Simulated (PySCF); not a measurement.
## What settings do to a single point of [Gd(PH3)]3+

The sound run of [Gd(PH3)]3+ (singlet in the valence; each metal's 4f electrons, 7 of them, lie in its core potential, out of spins and levels) uses PySCF 2.14.0, RKS TPSS, Gd lcecp-1-SVP with ECP53, P def2-SVP, H def2-SVP; non-relativistic Hamiltonian with scalar-relativistic core potentials where named; density fitting; no spin-orbit coupling, grid (50, 194), threshold 1e-8 Eh and 55 cycles, at the relaxed geometry:

```xyz
5

Gd    0.0000    0.0000   -0.4377
P     0.0000    0.0000    2.5277
H     1.3272    0.0000    3.0505
H    -0.6636    1.1494    3.0505
H    -0.6636   -1.1494    3.0505
```

There Gd1 has a Mulliken charge of 2.30 e and the dipole about the centre of mass is 2.99 D. Each run below changes one thing and starts from free metal ions and neutral atoms unless it says otherwise; with 55 cycles, smearing, a level shift and second-order steps follow where DIIS fails, and their cycles count. Energy shifts count from the sound run. On f atoms grids over 110 angular points are at least (60, 302).

(1) One further run converged with energy shift (eV) -3.67, largest force component (eV/Å) 5.81, charge on Gd1 (e) 2.32, dipole about the centre of mass (D) 3.02. Which change was it?
A. all coordinates × 0.94
B. grid (10, 14)
C. start from a density of up to 30 smeared cycles (not counted)

(2) And the other changes listed?

Unsound on purpose, so not properties of the compound: grid (10, 14).

Forces carry noise of the integration grid, about 0.01 to 0.03 eV/Å.

No frequency check is given that shows the relaxed geometry to be a minimum. An lcecp potential fixes the number of 4f electrons, so in runs with it no electron can move into or out of that shell.

## Answers

(1) B.

(2) 
```json
{"change": "all coordinates × 0.94", "outcome": "converged", "cycles": "10", "energy shift (eV)": "0.36", "largest force component (eV/Å)": "2.10", "charge on Gd1 (e)": "2.29", "dipole about the centre of mass (D)": "2.74"}
{"change": "start from a density of up to 30 smeared cycles (not counted)", "outcome": "converged", "cycles": "7", "energy shift (eV)": "0.0000", "largest force component (eV/Å)": "0.00", "charge on Gd1 (e)": "2.30", "dipole about the centre of mass (D)": "2.99"}
```

Timing: 5 timed runs behind this (inputs of 5 atoms) took 1.5 to 9.8 s of wall time each (median 2.7 s), on 2 threads of Arm Neoverse V1. The hosts were shared, so the times are rough.
